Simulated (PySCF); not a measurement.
Molecule: `[SiH3][O][GeH2][SH]`, GeH₆OSSi.

Structure with atom numbers: `[SiH3:1][O:2][GeH2:3][SH:4]`; H(Xn) means a hydrogen on atom n.

Geometry PBE0-D3(BJ)/def2-SVP throughout; GIAO in PySCF 2.14.0 with density-fitted response routines, gas phase, one conformer, non-relativistic; equivalent atoms averaged; functional PBE0.

Task: How do the absolute shieldings σ depend on the basis set? (ppm; last column core-seconds on 1 thread of an Arm Neoverse V1, shared host)

Result: 
| basis set | functions | Si1 | O2 | Ge3 | S4 | H(Ge3) | H(Si1) | H(S4) | core-s |
| --- | --- | --- | --- | --- | --- | --- | --- | --- | --- |
| STO-3G | 47 | 557.4 | 504.2 | 1999.4 | 920.5 | 30.13 | 30.30 | 34.68 | 3.5 |
| pcSseg-0 | 72 | 409.5 | 353.0 | 1514.2 | 731.2 | 26.52 | 27.42 | 32.34 | 5.3 |
| 6-31G | 74 | 449.6 | 324.7 | 1639.2 | 710.3 | 26.48 | 27.49 | 32.15 | 6.5 |
| 6-31G* | 94 | 426.8 | 304.3 | 1508.1 | 694.8 | 25.97 | 26.75 | 31.13 | 8.3 |
| cc-pVDZ | 107 | 451.3 | 309.9 | 1541.3 | 714.1 | 25.56 | 26.34 | 30.48 | 9.6 |
| def2-SVP | 112 | 450.4 | 308.4 | 1464.5 | 722.5 | 25.66 | 26.37 | 30.54 | 8.6 |
| pcSseg-1 | 136 | 388.1 | 307.1 | 1323.6 | 682.4 | 25.62 | 26.32 | 30.11 | 12 |
| aug-cc-pVDZ | 167 | 448.9 | 306.7 | 1531.4 | 722.2 | 25.39 | 26.24 | 30.57 | 17 |
| def2-TZVP | 189 | 371.3 | 295.8 | 1369.6 | 667.4 | 25.55 | 26.22 | 30.51 | 20 |
| cc-pVTZ | 225 | 392.8 | 302.6 | 1407.0 | 696.5 | 25.51 | 26.23 | 30.38 | 27 |
| pcSseg-2 | 269 | 380.5 | 296.6 | 1336.6 | 678.6 | 25.52 | 26.20 | 30.18 | 32 |

Task: Which nucleus moves most, in ppm?

Result: Ge3 (germanium bonded to O, S, 2 H): from 1323.6 ppm with pcSseg-1 to 1999.4 ppm with STO-3G. The smallest spread is 4.09 ppm, at H(Si1).

Task: Taking the largest basis, pcSseg-2 (269 functions), as the yardstick, rank the others by their worst heavy-atom deviation.

Result: pcSseg-1 13.0 ppm (136 functions), def2-TZVP 33.0 ppm (189 functions), cc-pVTZ 70.5 ppm (225 functions), def2-SVP 127.9 ppm (112 functions), 6-31G* 171.5 ppm (94 functions), pcSseg-0 177.6 ppm (72 functions), aug-cc-pVDZ 194.8 ppm (167 functions), cc-pVDZ 204.7 ppm (107 functions), 6-31G 302.6 ppm (74 functions), STO-3G 662.8 ppm (47 functions).

Relativistic effects, spin–orbit coupling among them, are left out; they matter for Ge and for the light atoms bonded to it.

A small basis that lands close on one nucleus may do so by chance; judge by the trend and by all nuclei.
